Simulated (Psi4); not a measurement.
CH$_{3}$O (SMILES [CH2-]O), charge -1, singlet, geometry from GFN2-xTB (a gas-phase anion, which may not be bound at this level).

The Psi4 input:
```
memory 2 GB

molecule mol {
-1 1
C    -0.202797    0.760332   -0.010878
O    -0.065015   -0.728024    0.008644
H     0.872047   -0.976157    0.018146
H     0.426340    1.130303    0.880171
H     0.438520    1.108051   -0.902205
}

set {
  basis aug-cc-pvdz
  reference rhf
  freeze_core true
}

energy('dlpno-mp2')
print_variables()
```

### Question
What does this run give for the total energy, nuclear repulsion energy, number of basis functions, MP2 correlation energy?

### Answer

The total energy comes out as -114.7479 Eh. The nuclear repulsion energy is 33.1917 Eh and the number of basis functions comes out as 73. The MP2 correlation energy is -0.3786 Eh.

A gas-phase anion may not be bound at this level; its values then depend on the basis.
